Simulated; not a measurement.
The numbers below are computed, except where a source is named.
Rg, configuration [Rn] 5f14 6d10 7s1 (a chosen configuration; the ground configuration is not known).

Code: a radial shooting solver on a logarithmic mesh with Libxc functionals. Model: scalar-relativistic Kohn-Sham, PBE, spin-polarised, spherical densities, finite nucleus; open shells are filled with parallel spins first (spin-orbit coupling, left out, can overturn this in heavy ions); Fermi nuclear charge, rms radius 6.05 fm (estimated from 0.836 A^(1/3) + 0.57 fm); hard spherical wall at 15 bohr.

Energy parts (Ry):
total: -91562.3101
kinetic: 120209.9808
electron-nucleus: -243176.3690
Hartree: 32745.9593
exchange-correlation: -1341.8811

Orbitals (lengths in bohr, moments of r in powers of bohr):
orbital  occ.  eigenvalue (Ry)      <r^2>
1s up       1        -13779.55  0.0001453
1s down     1        -13779.55  0.0001453
2s up       1        -2792.001   0.002114
2s down     1        -2792.001   0.002114
2p up       3        -2111.789   0.002181
2p down     3        -2111.788   0.002181
3s up       1        -745.8534    0.01374
3s down     1        -745.8528    0.01374
3p up       3        -564.1291    0.01639
3p down     3        -564.1286    0.01639
3d up       5        -451.5135    0.01399
3d down     5        -451.5131    0.01399
4s up       1        -211.3906    0.06143
4s down     1        -211.3899    0.06143
4p up       3        -152.5685    0.07744
4p down     3        -152.5677    0.07744
4d up       5        -109.7078    0.08355
4d down     5        -109.7070    0.08355
4f up       7        -69.60720    0.07576
4f down     7        -69.60636    0.07576
5s up       1        -53.85668     0.2380
5s down     1        -53.85574     0.2380
5p up       3        -34.35667     0.3188
5p down     3        -34.35549     0.3188
5d up       5        -18.84183     0.4112
5d down     5        -18.84005     0.4112
6s up       1         -9.24694      1.008
6s down     1         -9.24505      1.007
5f up       7         -4.63921     0.6213
5f down     7         -4.63706     0.6210
6p up       3         -4.12526      1.614
6p down     3         -4.12001      1.608
7s up       1         -0.63277      7.518
7s down     0         -0.58672      7.614
6d up       5         -0.48047      4.138
6d down     5         -0.45213      4.079
7p up       0         -0.06934      26.69
7p down     0         -0.04241      30.00

The highest occupied level is 6d down at -6.152 eV. The configuration is held as typed, so some empty levels lie below it. The electron density at the nucleus is 3.697e+07 e/bohr^3 (large components only). Spin moment in Bohr magnetons: 1. Summed over all electrons, <r^2> = 78.25 bohr^2, which gives a Langevin (diamagnetic) susceptibility term of -62 x 10^-6 cm^3/mol.

Timing: the run behind this needed 0.37 s (wall time) on one thread (processor not recorded).
